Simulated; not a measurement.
Consider the formal exchange of groups at a B–Si bond: `BB(C)[SiH2]F` + `C=S` → `BBC` + `F[SiH2]C=S`.

Calculated with an electronic-structure code (gas phase, PBE0-D4/def2-TZVP geometries, no zero-point term in ΔE). CBS: MP2 limit from def2 TZ/QZ plus the TZ coupled-cluster correction, frozen cores. This one scheme is used for every species. DFT in def2-TZVPP. B3LYP here is the variant with VWN-RPA as its local correlation; programs differ in this. One conformer a species, not always the lowest.

(1) Is it downhill or uphill in electronic energy at CCSD(T)/CBS, and by how much? (An estimate is asked.)

(2) What do these levels give: ωB97M-V, B2PLYP, B3LYP, CCSD(T)/def2-TZVPP, SCS-MP2/def2-QZVPP, HF/CBS(def2)? (Estimate.)

Largest T1 diagnostic among the species: 0.016.

## Answers

(1) The program gave: Downhill: ΔE = -12.4 kJ/mol.

(2) The program gave: ωB97M-V -11.9, B2PLYP -13.2, B3LYP -10.0, CCSD(T)/def2-TZVPP -10.7, SCS-MP2/def2-QZVPP -19.8, HF/CBS(def2) -22.1 kJ/mol.

In def2-TZVPP, CCSD(T) changes the Hartree–Fock value by +10.6 kJ/mol (the triples alone add +1.0 kJ/mol) and MP2 changes it by +3.9 kJ/mol. From PBE to PBE0 (25 % exact exchange), in def2-TZVPP and without D4, ΔE moves by −4.0 kJ/mol.

Wall-clock times of runs on species here (4 to 12 atoms): PBE0-D4/def2-TZVPP single point (4 runs), 0.6 to 2.7 s each on 2 to 4 threads; PBE0-D4/def2-TZVP vibrational analysis (3 runs), 12 to 83 s each on 2 threads. The processor was Arm Neoverse V1. The hosts were shared, so the times are rough. The program was a development build.
